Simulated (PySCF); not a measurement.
The dipole of `C[Se][Au]<-[C-]#[O+]` (Au(CO)(SeMe)) from its density and from atomic charges.

Coordinates (PBE0-D3(BJ)/def2-SVP, Å) and charges (e) from the PBE0/pcSseg-1 (def2-TZVP on Au) density (PySCF):

| atom | x | y | z | Mulliken | ESP-fitted |
| --- | --- | --- | --- | --- | --- |
| Au1 | 0.491 | -1.020 | 1.038 | +0.0893 | -0.0239 |
| C2 | 0.436 | -1.170 | 2.973 | +0.2863 | +0.3457 |
| O3 | 0.393 | -1.239 | 4.103 | -0.1560 | -0.1471 |
| Se4 | 0.573 | -0.873 | -1.349 | -0.3129 | -0.2232 |
| C5 | -0.346 | 0.838 | -1.632 | -0.3606 | -0.5025 |
| H6 | -1.358 | 0.821 | -1.209 | +0.1521 | +0.1683 |
| H7 | -0.416 | 0.974 | -2.719 | +0.1495 | +0.2122 |
| H8 | 0.228 | 1.668 | -1.203 | +0.1522 | +0.1705 |

Task: Compute μ = Σ q r for each scheme (1 e·Å = 4.803 D) and compare with the dipole of the full density.

Result: The full density gives (-0.69, 0.93, 2.58) D, 2.83 D in size; dipole vectors point from the negative to the positive end.

```csv
scheme,μx,μy,μz,size (D),share of the full size (%),angle to the full dipole (°)
Mulliken,-0.87,1.26,2.60,3.02,107,6
ESP-fitted,-0.72,0.99,2.57,2.85,101,1
```

Task: Which set comes closest?

Result: Length of the difference vector: ESP-fitted 0.07 D, Mulliken 0.38 D. Closest: ESP-fitted. ESP charges are fitted to the potential around the molecule, whose slowest-falling term is the dipole's. 

Task: With the origin at the mean of the coordinates, (0.000, 0.000, 0.000) Å, which are the largest single terms, by size, of the ESP-fitted dipole along the direction of the full one?

Result: C2 +3.69, C5 +2.72, O3 -2.29, H7 -2.10, Se4 +1.78 D; all 8 atoms together +2.84 D. The single terms depend on the origin, their sum doesn't.

Task: Give the size of the full dipole in other units.

Result: 2.83 D = 1.111 au = 0.588 e·Å = 9.42 × 10⁻³⁰ C·m.

Geometry: PBE0-D3(BJ)/def2-SVP; no solvent, vibrations or thermal averaging. Atoms past krypton carry effective core potentials; spin–orbit coupling is left out. The calculation is non-relativistic apart from the core potentials, for selenium too.

Time and hardware: the PBE0/pcSseg-1 Au:def2-TZVP NMR shielding run behind this (8 atoms in its input) took 11 s of wall time on one thread (processor not recorded).
